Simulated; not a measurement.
Results of a calculation; reference values are marked as such.
Radius at which the density falls to 0.001 e/bohr^3 (bohr) across the periodic table, ions of charge +4 in their NIST ground configurations, period by period with the f blocks last; some elements are not shown. Code: a radial shooting solver on a logarithmic mesh with Libxc functionals. Model: Dirac Kohn-Sham, PBE, spin-unpolarised, spherical densities, finite nucleus; open shells are shared between the two j in proportion to 2j + 1; Fermi nuclear charge, rms radius of each element as measured or else 0.836 A^(1/3) + 0.57 fm.

C 1.06  N 2.16  O 2.13  F 2.07  Ne 2.01
Mg 1.90  Al 1.84  Si 1.79  P 2.76  S 2.80  Cl 2.82  Ar 2.78
K 2.72  Ca 2.66  Sc 2.59  Ti 2.52  V 2.54  Cr 2.54  Mn 2.53  Fe 2.51  Co 2.49  Ni 2.46  Cu 2.44  Zn 2.41  Ga 2.38  Ge 2.36  As 2.84  Se 2.93  Br 3.04  Kr 3.06
Rb 3.04  Sr 2.99  Zr 2.89  Nb 3.00  Mo 3.04  Tc 3.03  Ru 3.01  Rh 2.98  Pd 2.94  Ag 2.90  Cd 2.86  In 2.81  Sn 2.77  Sb 3.13  Te 3.24  I 3.39  Xe 3.43
Cs 3.42  Ba 3.39  Lu 2.91  Hf 2.88  Ta 3.07  W 3.16  Re 3.19  Os 3.19  Ir 3.17  Pt 3.15  Au 3.11  Hg 3.08  Tl 3.04  Pb 3.01  Bi 3.20  Po 3.28  At 3.48  Rn 3.55
Fr 3.57  Ra 3.56  Lr 3.09  Rf 3.07  Db 3.28  Sg 3.38  Bh 3.42  Hs 3.43
La 3.35  Ce 3.31  Pr 3.27  Nd 3.23  Pm 3.19  Sm 3.16  Eu 3.13  Gd 3.10  Tb 3.07  Dy 3.04  Ho 3.01  Er 2.98  Tm 2.96  Yb 2.93
Ac 3.54  Th 3.50  Pa 3.47  U 3.44  Np 3.41  Pu 3.37  Am 3.33  Cm 3.30  Bk 3.27  Cf 3.24  Es 3.20  Fm 3.18  Md 3.15  No 3.12

Cost: 101 timed runs behind this took 0.02 to 2.2 s of wall time each (median 0.1 s), on one thread (processor not recorded).
